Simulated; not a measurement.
C₉H₂₁O₃STa⁺, that is TaS(OiPr)3 with one electron fewer. The state is a doublet with charge 1. Geometry PBE-D4/def2-SVP; atoms count from 1.

```xyz
35

Ta   -0.346   -0.069    0.689
S    -1.824   -0.994    2.245
O     1.367   -0.690    1.005
C     2.567   -1.414    1.387
C     2.609   -2.724    0.613
C     2.572   -1.578    2.900
H     3.406   -0.757    1.071
H     1.763   -3.380    0.902
H     3.551   -3.262    0.840
H     2.574   -2.547   -0.479
H     2.517   -0.597    3.410
H     1.721   -2.206    3.234
H     3.511   -2.074    3.217
O    -0.479    1.759    0.994
C    -0.545    3.201    0.887
C    -1.715    3.582   -0.005
C     0.810    3.722    0.422
H    -0.734    3.539    1.931
H    -1.547    3.241   -1.048
H    -1.831    4.684   -0.024
H    -2.663    3.148    0.369
H     1.621    3.394    1.100
H     1.031    3.376   -0.608
H     0.797    4.830    0.415
O    -0.969   -0.679   -0.945
C    -1.421   -1.144   -2.239
C    -2.800   -0.560   -2.509
C    -1.358   -2.665   -2.253
H    -0.685   -0.731   -2.965
H    -3.538   -0.938   -1.774
H    -3.138   -0.856   -3.521
H    -2.784    0.546   -2.466
H    -0.335   -3.026   -2.028
H    -2.064   -3.093   -1.513
H    -1.640   -3.039   -3.256
```

In the def2 sets Ta takes a core potential; there is no spin–orbit coupling. Single mean-field runs in def2-TZVP are fitted with def2-universal-jkfit.

(1) Estimate the Mulliken populations of the heavy atoms from the PBE0/def2-TZVP orbitals of the program.

(2) Where does the spin sit?

(3) And the Mayer bond orders between heavy atoms (over 0.3)?

Results:

(1) 
```
atom  charge (e)  spin (α − β)  d electrons
 Ta1        1.38         -0.05         2.60
  S2       -0.14          0.95            –
  O3       -0.41          0.00            –
  C4        0.06          0.00            –
  C5       -0.38          0.00            –
  C6       -0.37          0.00            –
 O14       -0.40          0.05            –
 C15        0.05          0.00            –
 C16       -0.37          0.00            –
 C17       -0.37          0.00            –
 O25       -0.40          0.04            –
 C26        0.04          0.00            –
 C27       -0.36          0.00            –
 C28       -0.37          0.00            –
```
Mulliken values depend strongly on the basis.

(2) Summed by element: Ta -0.05, S 0.95, O 0.09, C 0.00, H 0.01, of 1 unpaired in all. Largest on single atoms: S2 0.95, O14 0.05, Ta1 -0.05.

(3) Ta1–S2 1.31 (2.34 Å); Ta1–O3 1.30 (1.85 Å); Ta1–O14 1.30 (1.86 Å); Ta1–O25 1.32 (1.85 Å); O3–C4 0.78 (1.45 Å); C4–C5 1.01 (1.52 Å); C4–C6 1.01 (1.52 Å); O14–C15 0.78 (1.45 Å); C15–C16 1.01 (1.52 Å); C15–C17 1.01 (1.52 Å); O25–C26 0.77 (1.45 Å); C26–C27 1.01 (1.52 Å); C26–C28 1.01 (1.52 Å).
